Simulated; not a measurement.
Molecule: C$_{3}$H$_{7}$O, net charge -1, singlet state. 
Coordinates optimised at B3LYP-D3(BJ)/def2-TZVP:
SMILES: CCC[O-]
```xyz
11

C     -1.7994    -0.1955    -0.3055
C     -0.5125    -0.0350     0.5026
C      0.7816     0.0673    -0.3702
O      1.9055     0.2065     0.3082
H     -1.7573    -1.0987    -0.9242
H     -1.9372     0.6523    -0.9855
H     -2.6958    -0.2656     0.3217
H     -0.5599     0.8667     1.1250
H     -0.3802    -0.8822     1.1863
H      0.5433     0.9119    -1.1060
H      0.7250    -0.8570    -1.0440
```
Charge -1, spin multiplicity 1.

Parts of the frozen-core correlation energy in 6-31G* (hartree). Frozen orbitals: 4; correlated occupied orbitals by spin: 13 and 13; virtual: 57 and 57.

```json
[
 {"term": "reference (HF)", "value": "-192.46545"},
 {"term": "MP2 opposite-spin", "value": "-0.43677"},
 {"term": "MP2 same-spin", "value": "(withheld)"},
 {"term": "CCSD correlation", "value": "(withheld)"},
 {"term": "(T)", "value": "-0.01730"},
 {"term": "T1 diagnostic", "value": "(withheld)"},
 {"term": "largest doubles amplitude", "value": "0.032"}
]
```

Question: What belongs in the gaps?

Answer: 
- MP2 same-spin, value: -0.14478
- CCSD correlation, value: -0.62181
- T1 diagnostic, value: 0.012
